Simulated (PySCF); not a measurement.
B(vinyl)(OH)(OMe) (C₃H₇BO₂), SMILES COB(C=C)O. Heavy atoms are numbered as in [B:1]([CH:2]=[CH2:3])([OH:7])[O:9][CH3:10]. Hydrogens are named by the atom that carries them.

Coordinates come from a PBE0-D3(BJ)/def2-SVP optimisation. Other conformers were not sampled.

The numbers are results of PBE/def2-TZVP in PySCF, not measurements.

ESP charges are fitted to the potential on shells at 1.4 to 2.0 van der Waals radii. Atomic charges (e), one atom of each kind:

| atom | Mulliken | Löwdin | ESP fit | meta-Löwdin | IAO |
|---|---|---|---|---|---|
| B1 | 0.27 | -0.91 | 0.58 | 0.38 | 0.45 |
| C2 (CH) | -0.23 | -0.12 | -0.16 | -0.22 | -0.29 |
| C3 (CH2) | -0.23 | -0.17 | -0.41 | -0.22 | -0.27 |
| H on C2 | 0.11 | 0.16 | 0.12 | 0.13 | 0.16 |
| H on C3 | 0.12 | 0.12 | 0.17 | 0.12 | 0.15 |
| O7 (OH) | -0.38 | 0.22 | -0.66 | -0.49 | -0.53 |
| H on O7 | 0.31 | 0.21 | 0.41 | 0.34 | 0.36 |
| O9 | -0.24 | 0.36 | -0.35 | -0.36 | -0.38 |
| C10 (CH3) | -0.23 | -0.33 | -0.21 | -0.13 | -0.21 |
| H on C10 | 0.13 | 0.11 | 0.12 | 0.12 | 0.15 |

Computed Mayer and Wiberg (Löwdin basis) orders of the bonds:
| bond | Mayer | Wiberg |
|---|---|---|
| B1–C2 | 1.00 | 1.17 |
| C2–C3 | 1.89 | 2.13 |
| B1–O7 | 1.37 | 1.98 |
| B1–O9 | 1.28 | 1.82 |
| O9–C10 | 0.96 | 1.45 |
